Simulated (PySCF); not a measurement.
C7H15OPSi.
Atom-mapped SMILES: `[CH3:1][C:2]#[C:3][P@@:4](=[O:5])([CH2:6][SiH3:7])[CH2:8][CH2:9][CH3:10]` (hydrogens: H11, H12, H13 on C1; H14, H15 on C6; H16, H17, H18 on Si7; H19, H20 on C8; H21, H22 on C9; H23, H24, H25 on C10)

Level: PBE0/pcSseg-1 in PySCF, non-relativistic, on one gas-phase PBE0-D3(BJ)/def2-SVP geometry that isn't relaxed in the solvent. The solvent is an IEF-PCM continuum (cavity from Bondi-type radii × 1.2). Only the electrostatic response of the medium enters.

Gas phase at PBE0/pcSseg-1: HOMO -7.44 eV, LUMO -0.09 eV, dipole 5.11 D.

Task: What does the continuum do to the energy, the frontier levels and the dipole at PBE0/pcSseg-1 in dichloromethane and water?

Result: 
```csv
solvent,ε,E(solvent) − E(gas) (kcal/mol),polarisation term (kcal/mol),distortion of the solute (kcal/mol),HOMO (eV),LUMO (eV),dipole (D)
dichloromethane,8.93,-9.40,-11.08,1.68,-7.72,-0.10,6.54
water,78.36,-11.19,-13.65,2.46,-7.77,-0.12,6.85
```

The polarisation term is half the interaction of the solute with the surface charges that it induces; the rest is the cost of distorting the solute's density. The sum is the electrostatic part of solvation alone. From dichloromethane to water the lowering changes by a factor 1.19, Onsager's factor (ε − 1)/(2ε + 1) by 1.17 and ε itself by 8.8.

Task: Which radius a makes the point-dipole formula ΔE = −[(ε − 1)/(2ε + 1)]·μ²/a³ give the value in water, with the gas-phase dipole?

Result: μ = 2.009 au and |ΔE| = 0.01784 Eh give a = 2.54 Å; the farthest nucleus lies 4.89 Å from the centroid of the nuclei, so such a sphere wouldn't even hold the nuclei. The formula assumes a rigid point dipole at the centre of a sphere.

Task: Which IAO charges (PBE0/pcSseg-1) respond most in dichloromethane (means over atoms taken as equivalent)?

Result: 
```
      atoms         environment  gas (e)  solvent (e)  change
         O5   phosphoryl oxygen   -0.914       -0.966  -0.052
         C3       alkyne carbon   -0.394       -0.417  -0.023
        H15  methylene hydrogen   +0.163       +0.178  +0.015
         C2       alkyne carbon   +0.022       +0.035  +0.013
H11/H12/H13     methyl hydrogen   +0.177       +0.187  +0.010
        H21  methylene hydrogen   +0.126       +0.134  +0.008
        H14  methylene hydrogen   +0.178       +0.186  +0.008
         C1  propargylic carbon   -0.433       -0.440  -0.007
        H19  methylene hydrogen   +0.155       +0.160  +0.005
        C10       methyl carbon   -0.405       -0.408  -0.003
        H20  methylene hydrogen   +0.160       +0.163  +0.003
H16/H17/H18       Si–H hydrogen   -0.110       -0.113  -0.003
```

Task: Which Mayer bond orders change most in dichloromethane?

Result: 
```
  bond  length (Å)    gas  solvent  change
 P4–O5       1.497  1.850    1.780  -0.070
 C2–C3       1.217  2.676    2.651  -0.025
 P4–C6       1.813  0.965    0.986  +0.021
 P4–C8       1.819  0.967    0.985  +0.018
 C3–P4       1.771  0.831    0.846  +0.015
 C1–C2       1.450  1.217    1.230  +0.013
C1–H11       1.101  0.918    0.909  -0.009
C1–H12       1.101  0.919    0.911  -0.008
```

Task: How do the nuclear quadrupole coupling constants eQVzz/h respond in dichloromethane?

Result: 
```tsv
nucleus	Q (barn)	gas (MHz)	solvent (MHz)	η gas	η solvent
17O at O5	-0.0256	-5.92	-5.83	0.16	0.15
```

Shape of the structure used: `[CH3:1][C:2]#[C:3][P@@:4](=[O:5])([CH2:6][SiH3:7])[CH2:8][CH2:9][CH3:10]`: C3–P4–C6–Si7 -165°, C3–P4–C8–C9 -55°, P4–C8–C9–C10 174°.

Timing: 3 timed runs behind this (PBE0/pcSseg-1 NMR shielding; inputs of 25 atoms) needed 2.1 to 2.5 min of wall time each, on one thread of Intel Xeon Platinum 8259CL. The hosts were shared, so the times are rough.
